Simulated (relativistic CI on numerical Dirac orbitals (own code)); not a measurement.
At¹⁰⁺: what numerical and physical settings do to a radial Dirac CI calculation

Reference input:

```
atom At  Z=85  charge=10  electrons=75
nucleus A=210  rms_radius_fm=5.5391
hamiltonian dirac-coulomb  breit=on  qed=on  c_scale=1
orbitals kli  potential=per-configuration
slater_scale 1
correlation none
mixing on
grid step=0.0125 r_max=23.6
scf mixing=0.4 start=green max_iterations=150 tolerance=2e-08 node_fill=0.05
configurations
  [Xe] 4f14 5d7
  [Xe] 4f14 5d6 6s
  [Kr] 4d10 4f14 5s2 5p5 5d8
  [Xe] 4f14 5d5 6s2
  [Xe] 4f14 5d6 6p
end
```

Computed lowest total energy -22834.68863 Ha, first excitation 18094.0 cm⁻¹, 60 SCF steps. Runs with settings changed; * marks those that are bad on purpose:

```csv
Changed,Outcome,Lowest level,ΔE (Ha),First excitation (cm⁻¹),SCF steps,Message
"node fill of the KLI weights 0, Slater scale 1.2, Breit term off",converged,5p6.5d7 4F_9/2,-28.2,21773.4,60,
"grid step 0.03, Breit term off",converged,5p6.5d7 4F_9/2,-28.1,18022.2,60,
"Slater scale 0.5, end of the grid at 35.4 bohr, iteration limit 20",converged,5p6.5d7 4F_9/2,0.0455,8889.6,60,
"SCF mixing 0.7, node fill of the KLI weights 0, Slater scale 0.5",converged,5p6.5d7 4F_9/2,0.0605,8900.6,56,
nuclear radius 553.9119 fm *,converged,5p6.5d7 4F_9/2,3250,18601.1,60,
grid step 0.08 *,converged,5p6.5d7 4F_9/2,0.00853,18094.4,60,
```
